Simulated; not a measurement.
The numbers below are computed, except where a source is named.
Correlation energies from several functionals, in hartree. Species: Cm3+ [Rn] 5f7; Co4+ [Ar] 3d5. Level of theory: non-relativistic Kohn-Sham, exchange-only B88, spin-polarised, spherical densities, point nucleus (a radial shooting solver on a logarithmic mesh with Libxc functionals). Every spin shell is full or empty, so the densities are truly spherical. Functionals are evaluated on that one density, not self-consistently.

| functional | Cm3+ | Co4+ |
|---|---|---|
| PW92 | -10.021 | -2.0643 |
| PZ | -10.025 | -2.0519 |
| PBE | -5.9733 | -1.0425 |
| LYP | -5.1386 | -1.0680 |
| OP (B88) | -5.0621 | -1.0371 |
| SCAN | -6.0249 | -1.0328 |
| r2SCAN | -6.0351 | -1.0406 |
| B95 | -7.4812 | -1.2563 |
| Tao-Mo | -5.8593 | -0.98556 |

Of two timed runs behind this, the shorter took 0.14 s of wall time and the longer 0.3 s, on one thread (processor not recorded).
